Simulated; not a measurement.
Values are calculated unless marked as measured or tabulated.
Md+, configuration [Rn] 5f14 (not the ground configuration).

Code: a radial shooting solver on a logarithmic mesh with Libxc functionals. Model: scalar-relativistic Kohn-Sham, PBEsol, spin-polarised, spherical densities, finite nucleus; Fermi nuclear charge, rms radius 5.89 fm (estimated from 0.836 A^(1/3) + 0.57 fm).

Energy parts (eV):
part                       energy
total                  -968725.55
kinetic                1190046.94
electron-nucleus      -2499665.87
Hartree                 355941.99
exchange-correlation    -15048.60

Orbitals (lengths in bohr, moments of r in powers of bohr; r(90%) holds 90 % of the orbital's charge):
orbital	occ.	eigenvalue (eV)	<1/r>	r(90%)	<r^4>
1s	2	-146165.2	146.7	0.0221	1.172e-07
2s	2	-28361.70	34.65	0.0778	0.00001526
2p	6	-22694.75	27.27	0.0779	0.00001547
3s	2	-7366.196	12.64	0.189	0.0005367
3p	6	-5825.757	10.60	0.202	0.0006940
3d	10	-4676.471	9.712	0.190	0.0005441
4s	2	-1972.378	5.541	0.393	0.01036
4p	6	-1471.164	4.739	0.433	0.01519
4d	10	-1033.311	4.272	0.457	0.01861
4f	14	-593.1920	3.933	0.459	0.01867
5s	2	-454.1491	2.573	0.783	0.1666
5p	6	-292.7394	2.177	0.898	0.2863
5d	10	-142.2153	1.827	1.06	0.5540
6s	2	-63.6536	1.072	1.77	4.329
6p	6	-28.1243	0.7981	2.37	13.85
5f	14	-6.9728	1.210	1.89	8.438

The highest occupied level is 5f at -6.973 eV. The density falls to 0.001 e/bohr^3 at r = 3.73 bohr. The electron density at the nucleus is 1.494e+07 e/bohr^3 (large components only).

Run time: the run behind this needed 0.33 s on one thread (processor not recorded).
